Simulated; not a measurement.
[closo-1-(CF3)B5H4]2- (CH₄B₅F₃²⁻), relaxed as a singlet with RKS PBE0-D4/def2-SVPD, starting from the GFN2-xTB geometry. Force threshold 0.02 eV/Å.

A multiply charged anion in the gas phase is held together partly by the finite basis. The highest occupied level of the charge -2 singlet lies above zero (up to 3.41 eV). The electron is either unbound and held by the finite basis, or the level is raised by self-interaction error.

Start:

```xyz
13

B     0.166    0.293   -1.313
B     0.274   -1.283   -0.332
B    -0.295    0.140    0.254
B     1.479   -0.681   -1.261
B     1.342    0.170    0.128
H    -0.324    0.948   -2.255
H    -0.093   -2.459   -0.134
C    -1.406    0.645    1.200
F    -1.408    0.226    2.576
F    -2.781    0.350    0.890
F    -1.553    2.071    1.425
H     2.387   -1.104   -2.038
H     2.211    0.682    0.860
```

```
step  energy (eV)  largest force component (eV/Å)  SCF passes
   1  -12610.3528                           1.958          20
   2  -12610.6242                           0.979          20
   3  -12610.6911                           0.189          20
   4  -12610.6929                           0.021          22
   5  -12610.6930                           0.013          23
```

Force components are those of the run's own axes.

End:

```csv
atom,x (Å),y (Å),z (Å)
B1,0.1735,0.2838,-1.2998
B2,0.2801,-1.2684,-0.3349
B3,-0.3339,0.1543,0.2848
B4,1.5322,-0.7066,-1.3063
B5,1.3265,0.1642,0.1173
H6,-0.3165,0.9321,-2.2196
H7,-0.0863,-2.4225,-0.1343
C8,-1.4600,0.6731,1.2447
F9,-1.4006,0.2230,2.5576
F10,-2.7640,0.3540,0.8873
F11,-1.5342,2.0501,1.4133
H12,2.4078,-1.1105,-2.0530
H13,2.1755,0.6734,0.8429
```

By distances, no bond broke or formed. The bond that changes most is C8–F11, from 1.45 to 1.39 Å (atoms count from 1).

No frequencies were taken in this run, so the end may be a saddle point.

It took 24 s on 4 threads of Intel Xeon on a shared host, peak host memory 0.76 GiB.
